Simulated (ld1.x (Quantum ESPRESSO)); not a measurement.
Before and after: TM potential for Es

ld1.x (Quantum ESPRESSO) 7.5 input, shortened:

```
&input
   title='Es', zed=99., rel=1, dft='PBE', iswitch=3,
   config='[Rn] 5f11 6d0 7s1.5 7p0.5'
 /
 &inputp
   pseudotype=2, tm=.true., lloc=0,
   nlcc=.false.
 /
4
7P  2  1   0.50   0.00  3.65  3.65  0.0
6D  3  2   0.00   0.00  2.50  2.50  0.0
5F  4  3  11.00   0.00  1.25  1.25  0.0
7S  1  0   1.50   0.00  2.50  2.50  0.0
 &test
   configts(1)='5f11 6d0 7s1.5 7p0.5'
 /
```

Change: fully relativistic.

Cutoffs: the cutoffs (Ry, on a coarse ladder) from which the occupation-weighted sum of valence levels, in a spherical-Bessel basis at the reference potential, stays within 10 and 1 mRy of its value at 400 Ry; they do not see the model core or the augmentation charge, which bear on the density cutoff. Errors are all-electron minus pseudo energies relative to the spin-unpolarised reference configuration.

Problem. What does the change do?

Solution. The potential gets neither clearly harder nor softer (160 Ry and 230 Ry → 160 Ry and 230 Ry); the number of tests that count goes from 6 to 7; of the 6 tests that both files solve, the error grows in 2 and shrinks in 0 by more than 15 % and 0.3 meV (median size 389.8 → 377.9 meV); neither file shows a bound ghost at the reference potential, the only one tested.

```csv
quantity,base,changed
"cutoff, loose",160 Ry,160 Ry
"cutoff, tight",230 Ry,230 Ry
bound ghosts,none,none
"tests counted (converged, no solver errors)",6 of 7,7 of 7
"error for 5f11 6d0 7s1 7p0, meV [ΔE 5.05 → 5.10 eV]",+17,+21
"error for 5f11 6d0 7s0 7p0, meV [ΔE 17.53 → 17.59 eV]",+217,+224
"error for 5f10 6d0 7s0 7p0, meV [ΔE 43.87 → 43.62 eV]",-949,-967
"error for 5f12 6d0 7s0 7p0, meV [ΔE 5.04 → 5.28 eV]",-615,-532
"error for 5f11 6d0 7s1.5 7p0, meV [ΔE 1.03 → 1.07 eV]",+1.5,+2.4
"error for 5f10 6d1 7s2 7p0, meV [ΔE 4.07 → 3.80 eV]",-562,-595
s: phases at 3.95 bohr within 0.05 rad from the reference energy up to (Ry; the scan ends near 5),0.8,0.7
```

Base: Tests not counted: 5f11 6d0 7s2 7p0 (solver errors, printed error +6.1 meV). These tests converged, but a pseudo level misses the all-electron one widely, so the file describes the atom poorly there or has found another state: 5f10 6d0 7s0 7p0: 5f by 2.5 eV (a node warning on the way). Changed file: These tests converged, but a pseudo level misses the all-electron one widely, so the file describes the atom poorly there or has found another state: 5f10 6d0 7s0 7p0: 5f by 2.5 eV (a node warning on the way).

Of two timed runs behind this, the shorter needed 2.7 s of wall time and the longer 3.1 s, on one thread (processor not recorded).
